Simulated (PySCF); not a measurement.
**Quadrupole couplings in [OsCp(CO)2(H2O)]+ (SMILES [O+]#[C-]->[Os+2]1234(<-[OH2])(<-[C-]#[O+])<-[cH]5[cH]->1[cH]->2[cH-]->3[cH]->45)**

Geometry:
| atom | x (Å) | y (Å) | z (Å) |
| --- | --- | --- | --- |
| Os1 | 0.074 | 0.078 | -0.489 |
| C2 | -1.172 | -0.152 | 1.397 |
| C3 | -0.545 | 1.114 | 1.414 |
| C4 | 0.880 | 0.917 | 1.369 |
| C5 | 1.112 | -0.503 | 1.427 |
| C6 | -0.138 | -1.161 | 1.405 |
| H7 | -2.246 | -0.336 | 1.407 |
| H8 | -1.052 | 2.080 | 1.421 |
| H9 | 1.638 | 1.697 | 1.424 |
| H10 | 2.090 | -0.985 | 1.443 |
| H11 | -0.295 | -2.239 | 1.418 |
| C12 | 1.630 | -0.253 | -1.536 |
| O13 | 2.614 | -0.431 | -2.084 |
| C14 | -0.302 | 1.612 | -1.554 |
| O15 | -0.505 | 2.585 | -2.112 |
| O16 | -1.180 | -1.241 | -1.733 |
| H17 | -0.758 | -1.909 | -2.289 |
| H18 | -1.901 | -0.856 | -2.249 |

Total charge +1.

Level of theory for the field gradients with picture change: PBE0/pcSseg-1 (x2c-TZVPall-2c with s functions decontracted on Os), 2c X2C, spin–orbit coupling included (SNSO), gas phase, finite nuclei, structure from PBE0-D3(BJ)/def2-SVP (PySCF 2.14.0).

Quadrupole moments (barn): 17O -0.02558.

Problem. Give Vzz, the asymmetry η and eQq/h.

Solution. 
```tsv
nucleus	atoms	Vzz (au)	η	eQq/h (MHz)
17O	O13/O15	-0.202	0.58	1.21
17O	O16	-1.835	0.47	11.03
```

Problem. What do the heavy atoms' gradients become without picture change?

Solution. 
```tsv
atoms	with picture change	without
Os1	4.313	4.534
```

Vzz in au. Without picture change the untransformed operator acts on decoupled orbitals, whose amplitude near the nucleus is too large.

Cost: the PySCF run behind this (18 atoms in its input) took 13 min (wall time) on one thread of AMD EPYC 7R13, with a peak memory of 2.7 GiB. The host was shared, so the time is rough.
